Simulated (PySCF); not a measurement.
**Identify the compound**

The spectra below were simulated for a compound C7H12N2.

1H NMR (500 MHz, computed): δ 7.52 (m, 1H), 6.04 (m, 1H), 4.12 (sept, 1H), 2.36 (s, 3H), 1.52 (d, 6H).

13C{1H} NMR (computed): δ 142.0 (CH), 139.0 (C), 110.0 (CH), 51.3 (CH), 25.4 (CH3, 2C), 13.1 (CH3).

Method: GFN2-xTB structure, NMR shieldings at PBE0/pcSseg-1/GIAO, in PySCF (non-relativistic, one conformer, no solvent, fast rotation and ring inversion assumed for equivalent nuclei).

References, each an isolated molecule treated in the same way: 1H, 13C vs TMS.

Task: Choose the structure that fits.
A. C#CCN/N=C(/C)CC
B. C=CN1CCC(CC)=N1
C. Cc1ccnn1C(C)C
D. CCCc1cncn1C

Result: C. 

- The formula gives 3 degrees of unsaturation (1 ring in the answer).
- 6 carbon signals for 7 carbons: some carbons are equivalent by symmetry or fast rotation.
- Carbon types of the structure: 1 × C, 3 × CH, 3 × CH3, which accounts for all hydrogens.
- δC 142.0: aromatic CH next to a ring nitrogen; the adjacent pyridine-type nitrogen withdraws density from it.
- δC 139.0: substituted aromatic carbon next to a ring nitrogen.
- δC 110.0: aromatic CH.
- δC 13.1: methyl carbon on an aromatic ring; saturated and bonded to C and H only.
- δH 2.36: hydrogen on a methyl carbon on an aromatic ring; benzylic-type position, deshielded by the ring.

The others: C#CCN/N=C(/C)CC would give 7 carbon signals, not 6; CCCc1cncn1C would give 7 carbon signals, not 6; C=CN1CCC(CC)=N1 would give 7 carbon signals, not 6.

Shifts are as computed. Against solution values, carbons near 30 ppm lie about +3 ppm off and those near 130 ppm about +5 ppm. Of 1211 compounds with measured shifts, 218 miss one by over three times the rms of a fit or turn the order of signals round; such compounds aren't used in these exercises. Multiplicities follow the n + 1 count of equivalent neighbours, as no J values were calculated; m marks all less simple cases, F and P coupling included.

Time and hardware: 4 timed runs behind this (PBE0/pcSseg-1 NMR shielding; inputs of 21 atoms) needed 37 to 80 s of wall time each, on one thread of Arm Neoverse N1 (where recorded). Some hosts were shared with other jobs.
